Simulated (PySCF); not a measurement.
tert-butanol (C₄H₁₀O), SMILES CC(C)(C)O.

Geometry: PBE0-D3(BJ)/def2-SVP. The values are those of a single conformer.

Two levels are set side by side: PBE/def2-TZVP (PySCF) and r2SCAN/def2-TZVP (PySCF). Same geometry, gas phase. Differences are taken from unrounded values.

| quantity | r2SCAN | PBE | PBE minus r2SCAN |
|---|---|---|---|
| orbital gap (eV) | 7.13 | 6.09 | -1.05 |
| highest occupied level (eV) | -6.44 | -6.10 | 0.34 |
| lowest empty level (eV) | 0.69 | -0.01 | -0.71 |
| dipole moment (D) | 1.49 | 1.44 | -0.05 |
| mean polarisability (bohr³) | 55.9 | 57.2 | 1.3 |

Rough cost on one machine, each run with all the roots and properties that it gave: r2SCAN against PBE about 4 times.
